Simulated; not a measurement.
Reactions of FGeH$_{3}$S (`[F][GeH2][SH]`).

Program: an electronic-structure code. Geometries: PBE0-D4/def2-TZVP. ΔE: electronic, gas phase. CCSD(T)/CBS adds triple-zeta CCSD(T) − MP2 to the extrapolated MP2 energy (def2 sets, frozen cores). This one scheme is used for every species, atoms too. Functionals use def2-TZVPP. Open shells (•) are unrestricted, without spin–orbit coupling. Spin–orbit coupling would lower the free atoms: a little for F, S; clearly for Ge. For Ge outer-core shells are correlated without core-valence functions, so the limit isn't a true one: a few kJ/mol of doubt a bond, and 10 to 20 or more in all where bonds break to atoms. Scalar relativity is left out up to krypton. One conformer a species, not always the lowest.

```csv
reaction,CCSD(T)/CBS(def2) (eV)
`[F][GeH2][SH]` → `[F][GeH]` + H₂S,?
`[F][GeH2][SH]` → F• + Ge• + 3 H• + S•,18.23
`[F][GeH2][SH]` → H₂ + `[F][Ge][SH]`,0.62
`[F][GeH2][SH]` + `BO` → `B[O][GeH2][F]` + H₂S,?
`[F][GeH2][SH]` + silanol → `[SiH3][O][GeH2][SH]` + H–F,0.09
`[F][GeH2][SH]` + `[NH2][Al]([SH])[CH2]F` → `F[CH2][GeH2][SH]` + `[NH2][Al]([F])[SH]`,-1.25
`[F][GeH2][SH]` + `N[CH]([AlH2])[SiH3]` → `[F][GeH2][AlH2]` + `NC([SiH3])S`,?
`[F][GeH2][SH]` → `[F][GeH2]`• + `[SH]`•,3.78
`[F][GeH2][SH]` + H₂O → `[OH][GeH2][SH]` + H–F,0.29
`[F][GeH2][SH]` + `F[SiH]([SiH3])C[SiH3]` → `[F][GeH2][CH2][SiH3]` + `F[SiH]([SiH3])S`,-0.07
```

Question: Fill in the missing values. (An estimate is asked.)

Answer: The calculation gave: `[F][GeH2][SH]` → `[F][GeH]` + H₂S: +1.72 eV; `[F][GeH2][SH]` + `BO` → `B[O][GeH2][F]` + H₂S: +0.15 eV; `[F][GeH2][SH]` + `N[CH]([AlH2])[SiH3]` → `[F][GeH2][AlH2]` + `NC([SiH3])S`: +0.71 eV.

Largest T1 diagnostic: 0.015, for `[F][Ge][SH]`.

Wall-clock times of runs on species here (2 to 14 atoms): PBE0-D4/def2-TZVPP single point (23 runs), 0.05 to 4.8 s each on 2 to 4 threads, plus one NVIDIA H100 GPU for one of the runs; CCSD(T)/def2-TZVPP single point (23 runs), 0.1 s to 3.4 min each on 2 to 4 threads, plus one NVIDIA H100 GPU for one of the runs. They ran on various AMD EPYC, Arm Neoverse and Intel Xeon processors (where recorded). Some hosts and some GPUs were shared, so the times are rough. The program was a development build.
